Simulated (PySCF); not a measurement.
# Cost of property runs on `[CH3][Cd][CH3]`, C2H6Cd

Geometry:
```json
{"atom": "Cd1", "x (Å)": "0.023", "y (Å)": "0.018", "z (Å)": "0.000"}
{"atom": "C2", "x (Å)": "-0.002", "y (Å)": "-0.014", "z (Å)": "2.213"}
{"atom": "H3", "x (Å)": "-0.438", "y (Å)": "0.902", "z (Å)": "2.613"}
{"atom": "H4", "x (Å)": "1.005", "y (Å)": "-0.110", "z (Å)": "2.618"}
{"atom": "H5", "x (Å)": "-0.593", "y (Å)": "-0.855", "z (Å)": "2.579"}
{"atom": "C6", "x (Å)": "0.005", "y (Å)": "0.017", "z (Å)": "-2.212"}
{"atom": "H7", "x (Å)": "-1.018", "y (Å)": "0.016", "z (Å)": "-2.590"}
{"atom": "H8", "x (Å)": "0.508", "y (Å)": "-0.867", "z (Å)": "-2.605"}
{"atom": "H9", "x (Å)": "0.510", "y (Å)": "0.895", "z (Å)": "-2.614"}
```

Runs (PySCF with density-fitted X2C routines, SCF included, shared hosts):
| run | property | level | basis functions | hardware |
| --- | --- | --- | --- | --- |
| 1 | NMR shieldings | PBE/pcJ-1 (def2-TZVP on Cd), core potentials | 154 | 1 thread of an Intel Xeon Platinum 8488C, shared host |
| 2 | NMR shieldings | PBE/pcJ-1 (dyall-v2z on Cd), spin–orbit X2C, unscreened | 241 | 1 thread of an Intel Xeon Platinum 8488C, shared host |
| 3 | NMR shieldings | PBE/pcJ-1 (dyall-v2z on Cd), spin–orbit X2C | 241 | 1 thread of an Intel Xeon Platinum 8488C, shared host |
| 4 | NMR shieldings | PBE/pcJ-1 (dyall-v2z on Cd), scalar X2C with spin-dependent field terms | 241 | 1 thread of an Intel Xeon Platinum 8488C, shared host |
| 5 | NMR shieldings | PBE/pcJ-1 (dyall-v2z on Cd), non-relativistic | 241 | 1 thread of an Intel Xeon Platinum 8488C, shared host |
| 6 | NMR shieldings | PBE/pcJ-1 (dyall-v2z on Cd), scalar X2C | 241 | 1 thread of an Intel Xeon Platinum 8488C, shared host |

Roughly how long does each take and how much memory does it need?

## Answers


```
run  wall time  peak memory (GiB)  scalar SCF cycles  cycles in spinor form
  1       13 s               0.76                 15                      0
  2       37 s                1.1                 13                      7
  3       37 s                1.1                 13                      7
  4       30 s                1.1                 13                      2
  5       13 s                0.9                 13                      0
  6       17 s               0.96                 13                      0
```

Times from shared hosts are rough.
